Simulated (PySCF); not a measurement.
**Ionisation energy of Db⁸¹⁺ by level of theory**

Db⁸¹⁺ [Ar] 3d6 (5D) → Db⁸²⁺ [Ar] 3d5 (6S), as a difference of total energies. All numbers are calculated (PySCF 2.14, the spin-free X2C one-electron Hamiltonian (Gaussian nucleus), in an even-tempered Gaussian basis (16 s from 30 bohr⁻², ratio 2.5; 13 p from 39 bohr⁻², ratio 2.5; 7 d from 39 bohr⁻², ratio 2.5; 4 f from 150 bohr⁻², ratio 2.7; 3 g from 220 bohr⁻², ratio 2.7)). Correlated levels: outer shells: [Ne] frozen; virtual orbitals above 40 to 60 times the deepest correlated orbital energy dropped. The calculations carry no spin-orbit coupling.

| method | ionisation energy (eV) |
| --- | --- |
| UHF | 11371.4 |
| LDA | 11371.7 |
| PBE | 11374.8 |
| PBE0 | 11374.5 |
| r2SCAN | 11375.4 |
| BP86 | 11376.4 |
| B2PLYP | 11374.2 |
| MP2 (outer shells) | 11372.7 |
| SCS-MP2 (outer shells) | 11372.9 |

Spin-orbit coupling is strong in these open shells (close to jj coupling). The scalar numbers leave it out and a first-order estimate fails, so it can dominate the gap to the real levels.

Breit and QED terms and the two-electron picture change are absent.

For comparison: 11240 ± 160 eV (theoretical estimate listed by NIST; NIST Atomic Spectra Database, ionization energies).
